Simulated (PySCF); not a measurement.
Species: (2-hydroxypropyl)methylphenylphosphine sulfide, C10H15OPS.
SMILES with atom numbers: `[CH3:1][C@H:2]([OH:3])[CH2:4][P@:5]([CH3:6])(=[S:7])[c:8]1[cH:9][cH:10][cH:11][cH:12][cH:13]1` (hydrogens: H14, H15, H16 on C1; H17 on C2; H18 on O3; H19, H20 on C4; H21, H22, H23 on C6; H24 on C9; H25 on C10; H26 on C11; H27 on C12; H28 on C13)

A GFN2-xTB structure was refined with PBE0-D3(BJ)/def2-SVP geometry optimisation, gas phase (PySCF). Its GFN2-xTB values:

| coordinate | GFN2-xTB |
| --- | --- |
| C1–C2 | 1.526 Å |
| C1–H14 | 1.088 Å |
| C2–O3 | 1.416 Å |
| C2–H17 | 1.101 Å |
| C4–P5 | 1.855 Å |
| C4–H19 | 1.092 Å |
| C4–H20 | 1.090 Å |
| P5–C6 | 1.844 Å |
| P5=S7 | 1.938 Å |
| C6–H21 | 1.087 Å |
| C8–C9 | 1.386 Å |
| C9–C10 | 1.383 Å |
| C9–H24 | 1.081 Å |
| C10–C11 | 1.385 Å |
| C10–H25 | 1.080 Å |
| C11–H26 | 1.080 Å |
| C1–C2–O3 | 112.2° |
| C2–C4–P5 | 105.3° |
| O3–C2–C4 | 103.9° |
| C4–P5–C6 | 101.6° |
| C4–P5–S7 | 114.4° |
| C6–P5–S7 | 112.3° |
| C6–P5–C8 | 102.8° |
| S7–P5–C8 | 116.5° |
| C1–C2–C4–P5 | 172° |
| C2–C4–P5–C6 | 168° |
| C4–P5–C8–C9 | 131° |

Question: How do these coordinates change at the PBE0-D3(BJ)/def2-SVP level?

Answer: 
| coordinate | PBE0-D3(BJ)/def2-SVP (Å or °) | change |
| --- | --- | --- |
| P5–C6 | 1.822 | -0.022 |
| P5=S7 | 1.958 | +0.020 |
| C4–P5 | 1.838 | -0.017 |
| C6–H21 | 1.100 | +0.013 |
| C9–H24 | 1.094 | +0.013 |
| C1–H14 | 1.101 | +0.013 |
| C4–H20 | 1.103 | +0.013 |
| C10–H25 | 1.093 | +0.013 |
| C11–H26 | 1.093 | +0.013 |
| C9–C10 | 1.393 | +0.010 |
| C8–C9 | 1.395 | +0.009 |
| C4–H19 | 1.101 | +0.009 |
| C10–C11 | 1.394 | +0.009 |
| C1–C2 | 1.520 | -0.006 |
| C2–H17 | 1.107 | +0.006 |
| C2–O3 | 1.410 | -0.006 |
| C2–C4–P5 | 112.1 | +6.8 |
| O3–C2–C4 | 106.5 | +2.6 |
| C4–P5–C6 | 103.5 | +1.9 |
| S7–P5–C8 | 114.6 | -1.9 |
| C6–P5–C8 | 104.1 | +1.3 |
| C4–P5–S7 | 113.1 | -1.3 |
| C6–P5–S7 | 113.5 | +1.2 |
| C1–C2–O3 | 111.4 | -0.8 |
| C1–C2–C4–P5 | -173 | +15 |
| C4–P5–C8–C9 | 126 | -5 |
| C2–C4–P5–C6 | 172 | +4 |

The energy falls by 3.7 kcal/mol over 8 energy and gradient evaluations, the largest force component goes from 0.0229 to 2.5e-04 Eh/bohr, and the atoms move by 0.191 Å rms after alignment. The bond that changes most is P5–C6 (ends: phosphorus bonded to 3 C and S; sp3 carbon bound to phosphorus), which shortens by 0.022 Å. Bonds longer at the end by more than 0.005 Å: 21 of 28; shorter: 4. Among the dihedrals that turn most is C1–C2–C4–P5, from 172° to -173°. Rotational constants go from 836.7, 483.1, 414.3 to 806.6, 476.0, 400.3 MHz.

The run used 265 basis functions and 60 SCF cycles in all. Hardware: an Intel Xeon 6975P-C with one thread, shared host. Cost: 6.4 min of wall time, 1.8 GiB resident at most.

PBE0-D3(BJ)/def2-SVP frequencies: not computed here. One conformer, not necessarily the lowest.
